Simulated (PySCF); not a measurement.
Species: C5H12O2Si.
Z-matrix (Å and degrees, PBE0-D3(BJ)/def2-SVP geometry), rows numbered from 1:
```
C 
C   1  1.5091
O   2  1.4022  1  108.82
C   3  1.3960  2  115.06  1   174.94
C   4  1.5336  3  107.52  2  -167.71
O   5  1.4096  4  109.39  3  -164.96
Si  6  1.6831  5  112.45  4    25.90
C   4  1.5378  3  115.17  2    72.67
H   1  1.1000  2  110.47  3   -59.13
H   1  1.1000  2  110.51  3    60.38
H   1  1.0998  2  110.68  3  -179.44
H   2  1.1101  1  110.53  3   120.90
H   2  1.1083  1  110.24  3  -121.51
H   4  1.1115  3  109.72  2   -49.94
H   5  1.1066  4  107.99  3   -43.65
H   5  1.1010  4  110.97  3    74.18
H   7  1.4927  6  110.40  5  -123.38
H   7  1.4925  6  112.15  5   115.18
H   8  1.1039  4  108.52  3    39.10
H   8  1.0991  4  113.59  3   -81.47
```

The calculation used PBE0-D3(BJ)/def2-SVP geometry optimisation, gas phase (PySCF 2.14.0).

Masses are those of the commonest isotopes; rigid-rotor values at the optimised geometry. The values belong to one conformer with, in the numbering `[CH3:1][CH2:2][O:3][C@@H:4]1[CH2:5][O:6][SiH2:7][CH2:8]1`, C1–C2–O3–C4 175°, C2–O3–C4–C5 -168°, O3–C4–C5–O6 -165°, C4–C5–O6–Si7 26°, C5–O6–Si7–C8 -4°, O6–Si7–C8–C4 -18°.

Q: What are A, B and C (MHz)?

A: Ia = 106.11, Ib = 606.85, Ic = 680.20 u·Å²; 505379 MHz·u·Å²/I gives A = 4763, B = 832.8, C = 743.0 MHz.

Q: What kind of rotor is it?

A: A near-prolate asymmetric top: κ = (2 × 832.8 − 4763 − 743.0)/(4763 − 743.0) = -0.96.

Q: Is it planar, by Δ = Ic − Ia − Ib?

A: Not planar: Δ = Ic − Ia − Ib = -32.76 u·Å². For a rigid frame Δ = −2 Σ m c², so Σ m c² = 16.38 u·Å² lies off the ab plane: 12.17 from hydrogen and 4.21 from heavier atoms. The atom farthest from that plane is 1.44 Å away.

Q: Give the other two planar moments, Paa and Pbb, and the rms extents of the mass along the axes.

A: Paa = Σ m a² = (Ib + Ic − Ia)/2 = 590.47 and Pbb = Σ m b² = (Ia + Ic − Ib)/2 = 89.73 u·Å². With the mass M = 132.06 u, the rms extents √(P/M) along a, b and c are 2.11, 0.82, 0.35 Å.

Q: Give the coordinates in the principal-axis frame, origin at the centre of mass.

A: The sense of each axis is arbitrary; atoms in the order of the calculation.
| atom | mass (u) | a (Å) | b (Å) | c (Å) |
| --- | --- | --- | --- | --- |
| C1 | 12.000 | -3.811 | 0.026 | 0.193 |
| C2 | 12.000 | -2.469 | 0.469 | -0.335 |
| O3 | 15.995 | -1.478 | -0.382 | 0.175 |
| C4 | 12.000 | -0.193 | -0.157 | -0.320 |
| C5 | 12.000 | 0.678 | -1.349 | 0.096 |
| O6 | 15.995 | 2.038 | -1.017 | -0.072 |
| Si7 | 27.977 | 2.311 | 0.641 | 0.025 |
| C8 | 12.000 | 0.495 | 1.117 | 0.199 |
| H9 | 1.008 | -4.018 | -1.013 | -0.103 |
| H10 | 1.008 | -3.828 | 0.076 | 1.292 |
| H11 | 1.008 | -4.614 | 0.668 | -0.197 |
| H12 | 1.008 | -2.459 | 0.440 | -1.445 |
| H13 | 1.008 | -2.270 | 1.519 | -0.044 |
| H14 | 1.008 | -0.221 | -0.113 | -1.430 |
| H15 | 1.008 | 0.450 | -1.586 | 1.153 |
| H16 | 1.008 | 0.441 | -2.240 | -0.506 |
| H17 | 1.008 | 2.981 | 1.131 | -1.215 |
| H18 | 1.008 | 3.155 | 1.004 | 1.202 |
| H19 | 1.008 | 0.249 | 1.237 | 1.269 |
| H20 | 1.008 | 0.187 | 2.030 | -0.330 |

Q: Where do the levels up to J = 2 lie, in MHz?

A: Above 0(0,0):
J = 1: 1(0,1) 1576, 1(1,1) 5506, 1(1,0) 5596
J = 2: 2(0,2) 4726, 2(1,2) 8568, 2(1,1) 8837, 2(2,1) 20627, 2(2,0) 20628
The levels of one J sum to (2J + 1)J(J + 1)(A + B + C)/3.

Q: Which types of transition are allowed, and where do some lines up to J = 5 fall?

A: The dipole components are |μa| = 1.51 D, |μb| = 1.67 D, |μc| = 0.46 D. The squared components, which scale the intensities, stand as 0.82 : 1.00 : 0.08 (a : b : c). Some lines, for components of 0.1 D or more:

```
type  branch         J(Ka,Kc)    MHz  lower level (cm⁻¹)
   c       Q  3(1,3) ← 3(0,3)   3712               0.315
   c       Q  1(1,1) ← 1(0,1)   3930               0.053
   c       R  1(1,0) ← 0(0,0)   5596               0.000
   b       R  2(1,2) ← 1(0,1)   6992               0.053
   c       Q  2(2,1) ← 2(1,1)  11790               0.295
   b       Q  4(2,3) ← 4(1,4)  12376               0.643
   b       Q  5(3,2) ← 5(2,3)  19835               1.320
   c       Q  3(3,1) ← 3(2,1)  19868               0.846
   b       Q  4(3,2) ← 4(2,3)  19880               1.056
   b       R  3(3,1) ← 2(2,0)  24601               0.688
   c       Q  4(4,1) ← 4(3,1)  27821               1.719
   c       R  4(4,1) ← 3(3,1)  34128               1.509
   b       R  5(4,1) ← 4(3,2)  35704               1.719
   b       Q  5(5,1) ← 5(4,2)  35771               2.910
```

Q: Estimate the classical rotational partition function at 10 K, 25 K and 50 K.

A: Point group C1, symmetry number σ = 1; q = (√π/σ)·√((kT/h)³/(ABC)), k/h = 20836.6 MHz/K: 3110 at 10 K, 12300 at 25 K, 34700 at 50 K.

No PBE0-D3(BJ)/def2-SVP frequencies stand behind this structure, so it isn't proved a minimum. These are rigid-rotor constants of the computed structure; measured ground-state constants (B0) also hold zero-point vibration. A rigid rotor knows nothing of internal rotation, which can split or shift real lines.

Cost: the PBE0-D3(BJ)/def2-SVP geometry optimisation behind this (20 atoms in its input) took 2 min of wall time on one thread of Arm Neoverse V1, with a peak memory of 0.85 GiB. The host was shared, so the time is rough.
